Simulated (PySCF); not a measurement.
Input for PySCF:
```python
from pyscf import gto, scf, dft

mol = gto.Mole()
mol.atom = '''
    Sb    0.311905    0.160034    0.373349
    F    -0.968024    0.448752   -1.194980
    F    -0.633777   -1.546639    0.373743
'''
mol.basis = 'def2-svp'
mol.ecp = {'Sb': 'def2-svp'}
mol.charge = 1
mol.spin = 0
mol.verbose = 3
mol.build()

mf = dft.RKS(mol)
mf.xc = 'tpss'
mf.kernel()
g = mf.nuc_grad_method()
grad = g.kernel()
```

### Question
What does this run give for the Mulliken (on the basis functions themselves) charges in atom order, number of basis functions, HOMO energy, total energy?

### Answer

| Item | Result |
|---|---|
| Mulliken (on the basis functions themselves) charges in atom order | Sb1 1.50, F2 -0.25, F3 -0.25 |
| number of basis functions | 54 |
| HOMO energy | -14.91 eV |
| total energy | -439.3892 Eh |
